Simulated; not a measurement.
A set of 12 reactions (atomization), with CCSD(T)/CBS values in kJ/mol:

| reaction | ΔE |
| --- | --- |
| `CO[SiH2]BO` → B• + C• + 7 H• + 2 O• + Si• | 4443.2 |
| `CB[BH][InH][NH2]` → 2 B• + C• + 8 H• + In• + N• | 4229.2 |
| `C[S][GeH]` → C• + Ge• + 4 H• + S• | 2241.0 |
| `CC1CC1` → 4 C• + 8 H• | 4803.7 |
| `S/C=C1/BN1` → B• + 2 C• + 4 H• + N• + S• | 3473.7 |
| `O1[SiH2]P1` → 3 H• + O• + P• + Si• | 1843.4 |
| `[F][GeH]1[NH]C[S]1` → C• + F• + Ge• + 4 H• + N• + S• | 3140.4 |
| `FB[Si](Cl)(Cl)Cl` → B• + 3 Cl• + F• + H• + Si• | 2492.8 |
| `[F][GeH2][SiH2]Cl` → Cl• + F• + Ge• + 4 H• + Si• | 2367.1 |
| `[SiH3][SiH]1OC[SiH2]1` → C• + 8 H• + O• + 3 Si• | 4288.9 |
| `C[Si](F)(F)N=C=O` → 2 C• + 2 F• + 3 H• + N• + O• + Si• | 4598.2 |
| `F[CH](F)[GaH2]` → C• + 2 F• + Ga• + 3 H• | 2149.0 |

Calculated with an electronic-structure code (gas phase, PBE0-D4/def2-TZVP geometries, no zero-point term in ΔE). CCSD(T)/CBS adds triple-zeta CCSD(T) − MP2 to the extrapolated MP2 energy (def2 sets, frozen cores). This one scheme is used for every species, atoms too. Functionals use def2-TZVPP. B3LYP here is the variant with VWN-RPA as its local correlation; programs differ in this. Open shells (•) are unrestricted, without spin–orbit coupling. Spin–orbit coupling would lower the free atoms: a little for B, C, Cl, F, O, S, Si; clearly for Ga, Ge; strongly for In. def2 core potentials past Kr. Bonds to Ga, Ge, In are less sure, by a few kJ/mol each and by 10 to 20 or more in all where they break to atoms, as the def2 sets lack core-valence functions. Scalar relativity is left out up to krypton. One conformer a species, not always the lowest.

Give the mean, mean absolute and largest difference (level minus CCSD(T)/CBS, kJ/mol) for: ωB97X-V, B2PLYP, r2SCAN, PBE0, B3LYP, MP2/def2-TZVPP, SCS-MP2/def2-TZVPP, CCSD/def2-TZVPP, CCSD(T)/def2-TZVPP, HF/def2-QZVPP, SCS-MP2/def2-QZVPP, HF/CBS(def2), MP2/CBS(def2), CCSD/CBS(def2). (Best estimate.)

The program gave:
```tsv
level	mean	mean absolute	largest
ωB97X-V	20.5	20.5	41.3
B2PLYP	-39.2	39.2	-73.1
r2SCAN	11.9	15.7	48.1
PBE0	-13.3	31.4	64.8
B3LYP	-37.6	39.2	-69.0
MP2/def2-TZVPP	-30.5	44.1	-103.8
SCS-MP2/def2-TZVPP	-50.5	50.5	-86.3
CCSD/def2-TZVPP	-146.9	146.9	-230.8
CCSD(T)/def2-TZVPP	-92.6	92.6	-139.2
HF/def2-QZVPP	-925.4	925.4	-1318.7
SCS-MP2/def2-QZVPP	11.2	16.4	63.6
HF/CBS(def2)	-924.6	924.6	-1316.9
MP2/CBS(def2)	62.1	62.1	183.1
CCSD/CBS(def2)	-54.3	54.3	-91.6
```

The largest T1 diagnostic in the set is 0.017, for `O1[SiH2]P1` (customary mark 0.02).

CCSD(T)/CBS is a level of theory with its own doubt, and the functionals carry their triple-zeta basis error, so these figures describe this set and don't rank the functionals.

Wall times of runs on species here (6 to 13 atoms): PBE0-D4/def2-TZVPP single point (12 runs), 1.2 to 4.8 s each; wB97X-V/def2-TZVPP single point (12 runs), 3.2 to 12 s each; MP2/def2-QZVPP single point (12 runs), 7 to 34 s each; PBE0-D4/def2-TZVP relaxation (12 runs), 12 to 94 s each; PBE0-D4/def2-TZVP vibrational analysis (10 runs), 36 s to 3.6 min each; CCSD(T)/def2-TZVPP single point (12 runs), 15 s to 8 min each. They ran on 2 to 4 threads of various AMD EPYC, Arm Neoverse and Intel Xeon processors (where recorded). Some hosts were shared with other jobs. The program was a development build.
